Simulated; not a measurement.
Reactions of CH5BClGaO, SMILES `B[CH](Cl)[GaH][OH]`.

Isolated molecules relaxed with PBE0-D4/def2-TZVP; ΔE leaves out vibrations. CBS: MP2 limit from def2 TZ/QZ plus the TZ coupled-cluster correction, frozen cores. This one scheme is used for every species. DFT in def2-TZVPP. Elements past krypton have def2 core potentials. For Ga, I, Se outer-core shells are correlated without core-valence functions, which leaves a few kJ/mol of doubt a bond. Scalar relativity is left out up to krypton. Each species was taken in one conformer, which may not be the lowest. Close contacts that the SMILES don't draw, and that count in the energies: Cl···B 2.10 Å in `B[CH](Cl)[GaH][OH]`; Cl···B 2.15 Å in `BC(F)Cl`; I···B 2.47 Å in `BC(Cl)I`; Cl···B 2.13 Å in `BC(C)Cl`.

```
                                                                          reaction  CCSD(T)/CBS(def2) (eV)
        `B[CH](Cl)[GaH][OH]` + `F[CH2][AlH2]` → `[OH][GaH][CH2][AlH2]` + `BC(F)Cl`                   -0.63
                     `B[CH](Cl)[GaH][OH]` + `N=CI` → `N=[CH][GaH][OH]` + `BC(Cl)I`                    0.05
                                 `B[CH](Cl)[GaH][OH]` + H₂ → `[OH][GaH2]` + `BCCl`                       ?
                      `B[CH](Cl)[GaH][OH]` + CH₃NH₂ → `[NH2][GaH][OH]` + `BC(C)Cl`                   -1.10
                             `B[CH](Cl)[GaH][OH]` + HCl → `[OH][GaH][Cl]` + `BCCl`                   -1.27
                 `B[CH](Cl)[GaH][OH]` + fluoromethane → `[OH][GaH][F]` + `BC(C)Cl`                       ?
                              `B[CH](Cl)[GaH][OH]` + HI → `BC(Cl)I` + `[OH][GaH2]`                    0.24
                        `B[CH](Cl)[GaH][OH]` + `BC` → `[BH2][GaH][OH]` + `BC(C)Cl`                       ?
       `B[CH](Cl)[GaH][OH]` + `[GaH2][SeH]` → `[OH][GaH][SeH]` + `B[CH](Cl)[GaH2]`                   -0.31
`B[CH](Cl)[GaH][OH]` + `N[SiH]1C[SiH2]1` → `B[CH](Cl)[GaH2]` + `N[Si]1(O)C[SiH2]1`                   -0.70
```

Task: Fill in the missing values. (Best estimate.)

Result: The calculation gave: `B[CH](Cl)[GaH][OH]` + H₂ → `[OH][GaH2]` + `BCCl`: -0.13 eV; `B[CH](Cl)[GaH][OH]` + fluoromethane → `[OH][GaH][F]` + `BC(C)Cl`: -1.67 eV; `B[CH](Cl)[GaH][OH]` + `BC` → `[BH2][GaH][OH]` + `BC(C)Cl`: +0.47 eV.

Largest T1 diagnostic: 0.015, for `[OH][GaH2]`.

Wall times of runs on species here (2 to 12 atoms): PBE0-D4/def2-TZVPP single point (25 runs), 0.05 to 13 s each; PBE0-D4/def2-TZVP relaxation (25 runs), 0.15 s to 2.3 min each; CCSD(T)/def2-TZVPP single point (25 runs), 0.1 s to 3.2 min each; PBE0-D4/def2-TZVP vibrational analysis (23 runs), 0.15 s to 4.3 min each. They ran on 2 to 4 threads of various Arm Neoverse and Intel Xeon processors (where recorded). Some hosts were shared with other jobs. The program was a development build.
